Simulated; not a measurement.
The numbers below are computed, except where a source is named.
Es III, 97 electrons, occupied as [Rn] 5f11.

Level of theory: Dirac Kohn-Sham, exchange-only LDA, spin-unpolarised, spherical densities, point nucleus; open shells fill j = l - 1/2 first (a radial shooting solver on a logarithmic mesh with Libxc functionals).

Energy parts (eV):
part                   energy
total              -924619.81
kinetic            1189841.14
electron-nucleus  -2440044.21
Hartree             339809.72
exchange            -14226.46

Orbitals (lengths in bohr, moments of r in powers of bohr; r(90%) holds 90 % of the orbital's charge):
orbital  occ.  eigenvalue (eV)  r(90%)      <r^2>   <1/r>
1s1/2       2        -138882.4  0.0228  0.0002106   141.8
2s1/2       2        -26697.00  0.0800   0.003066   36.45
2p1/2       2        -25794.43  0.0689   0.002077   36.27
2p3/2       4        -20242.63  0.0838   0.003235   24.82
3s1/2       2        -6899.980   0.195    0.01993   13.11
3p1/2       2        -6491.479   0.187    0.01777   12.98
3p3/2       4        -5187.678   0.214    0.02381   9.936
3d3/2       4        -4563.182   0.191    0.01769   9.843
3d5/2       6        -4311.013   0.198    0.01927   9.282
4s1/2       2        -1837.825   0.407    0.09106   5.619
4p1/2       2        -1650.407   0.408    0.09002   5.498
4p3/2       4        -1297.860   0.461     0.1160   4.451
4d3/2       4        -1006.762   0.464     0.1132   4.280
4d5/2       6        -943.9393   0.479     0.1211   4.082
4f5/2       6        -559.9615   0.473     0.1102   3.842
4f7/2       8        -542.6241   0.481     0.1138   3.768
5s1/2       2        -430.0964   0.815     0.3734   2.549
5p1/2       2        -353.3975   0.847     0.3991   2.432
5p3/2       4        -262.3832   0.964     0.5159   2.030
5d3/2       4        -151.5219    1.08     0.6276   1.810
5d5/2       6        -138.0760    1.12     0.6763   1.730
6s1/2       2         -71.0743    1.82      1.831   1.054
6p1/2       2         -48.5387    2.07      2.303  0.9308
6p3/2       4         -34.6814    2.48      3.290  0.7550
5f5/2       6         -18.3725    1.84      1.596   1.190
5f7/2       5         -16.5900    1.93      1.739   1.149

The highest occupied level is 5f7/2 at -16.590 eV. For comparison, the ionisation energy in NIST's Atomic Spectra Database is 22.7 eV (semi-empirical). In exact Kohn-Sham theory the highest level is minus the ionisation energy, but local and semilocal functionals leave it too shallow, through self-interaction and a potential that decays too fast; potentials with the right tail come closer. Summed over all electrons, <r^2> = 53.83 bohr^2, which gives a Langevin (diamagnetic) susceptibility term of -42.6 x 10^-6 cm^3/mol. The density falls to 0.001 e/bohr^3 at r = 3.58 bohr.

Beside tabulated values, note that spin-unpolarised runs miss the spin-polarisation part of the exchange energy of open shells.

Timing: the calculation behind this took 0.21 s (wall time) on one thread (processor not recorded).
